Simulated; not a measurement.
Reactions of F₂GaH₄NSi, SMILES `[NH2][Ga]([F])[SiH2]F`.

Computed with an electronic-structure code on PBE0-D4/def2-TZVP structures; ΔE is electronic, products minus reactants. CCSD(T)/CBS is the MP2 limit (def2-TZVPP, def2-QZVPP) plus CCSD(T) − MP2 in def2-TZVPP, frozen cores. This one scheme is used for every species, atoms too. For atomizations the MP2-based limit and the directly extrapolated one differ by several kJ/mol either way, and by 10 to 25 for some Ge, Se and Sn compounds, so smaller differences from it don't rank the levels. DFT in def2-TZVPP. B3LYP here is the variant with VWN-RPA as its local correlation; programs differ in this. Open shells (•) are unrestricted, without spin–orbit coupling. Spin–orbit coupling would lower the free atoms: a little for F, Si; clearly for Ga. Elements past krypton have def2 core potentials. Bonds to Ga, Ge, Sn are less sure, by a few kJ/mol each and by 10 to 20 or more in all where they break to atoms, as the def2 sets lack core-valence functions. Scalar relativity is left out up to krypton. Each species was taken in one conformer, which may not be the lowest.

| reaction | CCSD(T)/CBS(def2) (kJ/mol) |
| --- | --- |
| `[NH2][Ga]([F])[SiH2]F` + H₂S → `[NH2][Ga]([SH])[SiH2]F` + H–F | -3 |
| `[NH2][Ga]([F])[SiH2]F` + `Cl[SiH]1C[SiH2]1` → `[NH2][Ga]([F])[Cl]` + `F[SiH2][SiH]1C[SiH2]1` | -14 |
| `[NH2][Ga]([F])[SiH2]F` + `NC1(F)BN1` → `[NH2][Ga]([F])[C]1(F)BN1` + `N[SiH2]F` | -88 |
| `[NH2][Ga]([F])[SiH2]F` → 2 F• + Ga• + 4 H• + N• + Si• | 3010 |
| `[NH2][Ga]([F])[SiH2]F` + `CC(C)(F)S` → `[NH2][Ga]([SH])[SiH2]F` + `CC(C)(F)F` | -19 |
| `[NH2][Ga]([F])[SiH2]F` + `C[SiH2][O][GeH3]` → `C[SiH2]O[SiH2]F` + `[NH2][Ga]([F])[GeH3]` | ? |
| `[NH2][Ga]([F])[SiH2]F` + `[OH][SnH]([Cl])[Cl]` → `[OH][SnH]([Cl])[SiH2]F` + `[NH2][Ga]([F])[Cl]` | ? |
| `[NH2][Ga]([F])[SiH2]F` + `CC(F)[SiH3]` → `[NH2][Ga]([F])[F]` + `CC([SiH3])[SiH2]F` | -162 |
| `[NH2][Ga]([F])[SiH2]F` + CH₃OH → `C[O][Ga]([NH2])[F]` + `F[SiH3]` | -33 |
| `[NH2][Ga]([F])[SiH2]F` + `C[NH][SnH3]` → `C[NH][Ga]([NH2])[F]` + `F[SiH2][SnH3]` | ? |

(1) Fill in the missing values. (An estimate is asked.)

Largest T1 diagnostic: 0.014, for `[NH2][Ga]([F])[C]1(F)BN1`.

Answers

(1) The program gave: `[NH2][Ga]([F])[SiH2]F` + `C[SiH2][O][GeH3]` → `C[SiH2]O[SiH2]F` + `[NH2][Ga]([F])[GeH3]`: -131.7 kJ/mol; `[NH2][Ga]([F])[SiH2]F` + `[OH][SnH]([Cl])[Cl]` → `[OH][SnH]([Cl])[SiH2]F` + `[NH2][Ga]([F])[Cl]`: -19.5 kJ/mol; `[NH2][Ga]([F])[SiH2]F` + `C[NH][SnH3]` → `C[NH][Ga]([NH2])[F]` + `F[SiH2][SnH3]`: -46.6 kJ/mol.

Wall-clock times of runs on species here (2 to 14 atoms): PBE0-D4/def2-TZVPP single point (26 runs), 0.15 to 6 s each on 2 to 4 threads, plus one NVIDIA H100 GPU for one of the runs; MP2/def2-QZVPP single point (21 runs), 7.5 to 42 s each on 2 to 4 threads, plus one NVIDIA H100 GPU for 2 of the runs; PBE0-D4/def2-TZVP relaxation (26 runs), 0.6 s to 4 min each on 2 to 4 threads, plus one NVIDIA H100 GPU for 2 of the runs; PBE0-D4/def2-TZVP vibrational analysis (20 runs), 1.2 s to 4.7 min each on 2 to 4 threads, plus one NVIDIA H100 GPU for one of the runs. They ran on various AMD EPYC and Arm Neoverse processors (where recorded). Some hosts and some GPUs were shared, so the times are rough. The program was a development build.
